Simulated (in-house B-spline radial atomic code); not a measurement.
**Removing one electron from the plutonium ion Pu⁹⁰⁺**

Closed shell [He] 2s2. Computed with a B-spline radial code for spherical atoms: Koopmans values of Dirac-Hartree-Fock plus a diagonal self-energy, in second order or with its direct term screened (direct RPA, with the hole-particle interaction, or full time-dependent Hartree-Fock), linearised in energy; no-pair Dirac-Coulomb Hamiltonian, finite nucleus. Shifts add to the Koopmans value (the ΔSCF shift is orbital relaxation alone); the final value takes TDHF screening with Breit and QED.

Command:
```bash
python run_mb.py task.json out
```
Settings (nuclear radius in fm, box in bohr, cutoff in hartree):
```
basis_form          2
Z                   94
core_configuration  [He] 2s2
rms_radius          5.8948
mass_number         244
speed_of_light      137.036
box_radius          1.695
lmax                7
intervals           54
virtual_cutoff      35344.0
```

Time taken, with all properties: 0.7 s on 1 thread of Intel(R) Xeon(R) Platinum 8488C, with other jobs on the host.

Energies in eV:

| subshell | Koopmans | ΔSCF shift | second order | direct RPA | hole-particle | TDHF | Breit + QED | final |
| --- | --- | --- | --- | --- | --- | --- | --- | --- |
| 2s1/2 | 34243.52 | -0.451 | ? | ? | ? | ? | ? | ? |

Question: What does the self-energy do to 2s1/2?

Answer: It shifts the removal energy by 6.118 eV in second order, 5.261 with direct RPA, 6.175 with the hole-particle term and 6.037 with TDHF screening (quasi-particle weight 0.996); Breit and QED add -97.412 eV. The final value is 34152.15 eV, against 34100 ± 300 eV (NIST, tabulated theory).
